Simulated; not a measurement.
Lv X, 107 electrons, occupied as [Hg] 5f14 6p(1/2: 2, 3/2: 3) 6d(3/2: 4, 5/2: 4) (not the ground configuration).

Calculated with a radial shooting solver on a logarithmic mesh with Libxc functionals: Dirac Kohn-Sham, PBE, spin-unpolarised, spherical densities, finite nucleus; Fermi nuclear charge, rms radius 6.12 fm (estimated from 0.836 A^(1/3) + 0.57 fm).

Energy parts (eV):
part                       energy
total                 -1420883.01
kinetic                2119325.51
electron-nucleus      -4005086.86
Hartree                 485347.78
exchange-correlation    -20469.44

Orbitals (lengths in bohr, moments of r in powers of bohr; r(90%) holds 90 % of the orbital's charge):
orbital  occ.  eigenvalue (eV)       <r>  r(90%)
1s1/2       2        -211109.3  0.009155  0.0176
2s1/2       2        -43777.30   0.03748  0.0610
2p1/2       2        -42850.40   0.02864  0.0509
2p3/2       4        -29531.55   0.04280  0.0699
3s1/2       2        -11927.45    0.1000   0.149
3p1/2       2        -11434.75   0.09192   0.141
3p3/2       4        -8194.000    0.1172   0.176
3d3/2       4        -7384.648   0.09963   0.155
3d5/2       6        -6858.125    0.1063   0.164
4s1/2       2        -3564.338    0.2148   0.309
4p1/2       2        -3313.793    0.2096   0.305
4p3/2       4        -2379.289    0.2552   0.368
4d3/2       4        -1982.238    0.2461   0.363
4d5/2       6        -1837.698    0.2579   0.379
4f5/2       6        -1318.197    0.2368   0.360
4f7/2       8        -1275.168    0.2422   0.367
5s1/2       2        -1054.863    0.4224   0.594
5p1/2       2        -939.3043    0.4269   0.605
5p3/2       4        -664.4896    0.5142   0.727
5d3/2       4        -494.1671    0.5388   0.774
5d5/2       6        -456.2516    0.5636   0.809
6s1/2       2        -311.0395    0.8378    1.17
6p1/2       2        -266.3463    0.8797    1.24
5f5/2       6        -252.5842    0.6304   0.939
5f7/2       8        -243.9521    0.6446   0.960
6p3/2       3        -200.6396     1.072    1.50
6d3/2       4        -144.1523     1.237    1.76
6d5/2       4        -137.0380     1.293    1.83

The highest occupied level is 6d5/2 at -137.04 eV. Summed over all electrons, <r^2> = 35.87 bohr^2, which gives a Langevin (diamagnetic) susceptibility term of -28.4 x 10^-6 cm^3/mol.

Timing: the run behind this took 0.27 s of wall time on one thread (processor not recorded).
